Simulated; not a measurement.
Reaction (ligand exchange at a B–O bond): `FBOCF` + `[OH][GeH3]` → `FB[O][GeH3]` + `OCF`

Program: an electronic-structure code. Geometries: PBE0-D4/def2-TZVP. ΔE: electronic, gas phase. CCSD(T)/CBS adds triple-zeta CCSD(T) − MP2 to the extrapolated MP2 energy (def2 sets, frozen cores). DFT in def2-TZVPP. For Ge outer-core shells are correlated without core-valence functions, which leaves a few kJ/mol of doubt a bond. Scalar relativity is left out up to krypton. One conformer a species, not always the lowest.

```
        level  ΔE (kcal/mol)
    r2SCAN-D4           -4.4
MP2/CBS(def2)           -4.4
```

(1) What does CCSD(T)/CBS give? (An estimate is asked.)

Largest T1 diagnostic among the species: 0.013.

Answers

(1) The program gave: -4.4 kcal/mol. The listed levels differ from it by 0.0, 0.0 kcal/mol.

Leaving LDA and LC-ωPBE aside and taking each functional with its dispersion term where it has one, the values, not all of them listed here, spread over 0.6 kcal/mol, from BHLYP-D4 to B97M-V. At CCSD(T), def2-SVP lies −0.7 kcal/mol from the extrapolated value and def2-TZVPP −0.2 kcal/mol.

CCSD(T)/CBS has its own doubt, a few kJ/mol and more with outer-core shells, so smaller differences from it don't rank the levels.

Wall-clock times of runs on species here (6 to 8 atoms): BHLYP-D4/def2-TZVPP single point (4 runs), 0.45 to 4.6 s each; PBE0-D4/def2-TZVP vibrational analysis (4 runs), 11 s to 2.9 min each. They ran on 2 to 4 threads of various Arm Neoverse and Intel Xeon processors (where recorded). Some hosts were shared, and the program was a development build.
